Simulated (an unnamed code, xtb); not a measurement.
## Ranking isomers of C6H5NO2

7 gas-phase structures of C6H5NO2, from a drawn sample of its isomers (lower ones may exist). Each was relaxed with GFN2-xTB; where two conformers were screened, the lower at r2SCAN-D4/def2-SVP is listed:

A. `N#CC1C(=O)CCC1=O`, a singlet
B. `[H]/N=C\C1=CC=COC1=O`, a singlet
C. `C#CC1=COCC(=O)N1`, a singlet
D. `C=Cc1ncc(C=O)o1`, a singlet
E. `O=Cc1cc[n+]([O-])cc1`, a singlet
F. `C=Cc1cnc(C=O)o1`, a singlet
G. `N#CC1=COC(=O)CC1`, a singlet

Question: Which do you expect lowest at r2SCAN-D4/def2-SVP, and how would the others follow?

Answer: Calculated order at r2SCAN-D4/def2-SVP: B (0.0), G (0.5), A (29.1), D (40.0), F (47.5), E (101.8), C (158.1) kJ/mol. Less than 1 kcal/mol parts B and G, so the order within that pair means little. CCSD(T)/def2-SVP + ΔMP2/def2-TZVPP after further relaxation puts G lowest instead.

Energies above the lowest of each column, in kJ/mol; the last columns are at B3LYP-D3(BJ)/def2-SVP geometries and were run for some of them only (a dash: not run or not comparable):

```csv
structure,GFN2-xTB,HF/STO-3G,r2SCAN-D4/def2-SVP,B3LYP-D3(BJ)/def2-SVP,CCSD(T)/def2-SVP + ΔMP2/def2-TZVPP
B,11.5,156.1,0.0,3.8,28.5
G,0.0,0.0,0.5,0.0,0.0
A,25.3,8.8,29.1,27.1,16.7
D,11.0,131.7,40.0,46.5,63.0
F,22.9,135.4,47.5,54.4,–
E,94.9,342.7,101.8,–,–
C,79.8,263.6,158.1,–,–
```

Every level run on G puts it lowest or level with the lowest. CCSD(T)/def2-SVP + ΔMP2/def2-TZVPP orders those it was run on as G (0.0), A (16.7), B (28.5), D (63.0) kJ/mol. Some further structures that were screened fall inside this span and aren't listed. Flexible structures stand in one conformer each, not always the lowest. Frequencies (GFN2-xTB) were run for A, B, D, G alone. The ΔMP2 step shifts differences by up to 14.5 kJ/mol, which makes them less sure. ΔMP2 is the change of the MP2 energy from the smaller to the larger basis.

Over these structures GFN2-xTB departs from r2SCAN-D4/def2-SVP by 21.6 kJ/mol on average once a common shift is removed. The r2SCAN-D4/def2-SVP energy: about 2.2 s on a shared host (unnamed code).

Hardware used for the timed runs behind this: 4 threads of Arm Neoverse V2. The machines were shared, and the unnamed code was a development build.
